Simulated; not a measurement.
Fm26+, configuration [Xe] 4f14 5d6.

Method: non-relativistic Kohn-Sham, LDA (Slater exchange, Perdew-Wang correlation), spin-unpolarised, spherical densities, point nucleus; relativity is left out, which matters for an element this heavy; computed with a radial shooting solver on a logarithmic mesh with Libxc functionals.

Energy parts (eV):
| part | energy |
|---|---|
| total | -843999.38 |
| kinetic | 843817.16 |
| electron-nucleus | -1951539.48 |
| Hartree | 276234.22 |
| exchange-correlation | -12511.27 |

Orbitals (lengths in bohr, moments of r in powers of bohr; r(90%) holds 90 % of the orbital's charge):
[
 {"orbital": "1s", "occ.": "2", "eigenvalue (eV)": "-120073.0", "r(90%)": "0.0269", "<r^2>": "0.0003053"},
 {"orbital": "2s", "occ.": "2", "eigenvalue (eV)": "-21746.19", "r(90%)": "0.0965", "<r^2>": "0.004657"},
 {"orbital": "2p", "occ.": "6", "eigenvalue (eV)": "-21124.86", "r(90%)": "0.0856", "<r^2>": "0.003410"},
 {"orbital": "3s", "occ.": "2", "eigenvalue (eV)": "-6130.352", "r(90%)": "0.227", "<r^2>": "0.02766"},
 {"orbital": "3p", "occ.": "6", "eigenvalue (eV)": "-5820.353", "r(90%)": "0.219", "<r^2>": "0.02511"},
 {"orbital": "3d", "occ.": "10", "eigenvalue (eV)": "-5239.738", "r(90%)": "0.196", "<r^2>": "0.01884"},
 {"orbital": "4s", "occ.": "2", "eigenvalue (eV)": "-2090.855", "r(90%)": "0.463", "<r^2>": "0.1197"},
 {"orbital": "4p", "occ.": "6", "eigenvalue (eV)": "-1943.190", "r(90%)": "0.465", "<r^2>": "0.1188"},
 {"orbital": "4d", "occ.": "10", "eigenvalue (eV)": "-1666.549", "r(90%)": "0.465", "<r^2>": "0.1148"},
 {"orbital": "4f", "occ.": "14", "eigenvalue (eV)": "-1280.952", "r(90%)": "0.451", "<r^2>": "0.1012"},
 {"orbital": "5s", "occ.": "2", "eigenvalue (eV)": "-924.1110", "r(90%)": "0.868", "<r^2>": "0.4331"},
 {"orbital": "5p", "occ.": "6", "eigenvalue (eV)": "-859.9086", "r(90%)": "0.891", "<r^2>": "0.4524"},
 {"orbital": "5d", "occ.": "6", "eigenvalue (eV)": "-743.2988", "r(90%)": "0.939", "<r^2>": "0.4945"},
 {"orbital": "6s", "occ.": "0", "eigenvalue (eV)": "-519.1314", "r(90%)": "1.45", "<r^2>": "1.235"},
 {"orbital": "6p", "occ.": "0", "eigenvalue (eV)": "-488.8754", "r(90%)": "1.49", "<r^2>": "1.309"}
]

The highest occupied level is 5d at -743.30 eV. Virial ratio -V/T = 2.00022. The electron density at the nucleus is 7.23e+05 e/bohr^3.

The run behind this took 0.12 s (wall time) on one thread (processor not recorded).
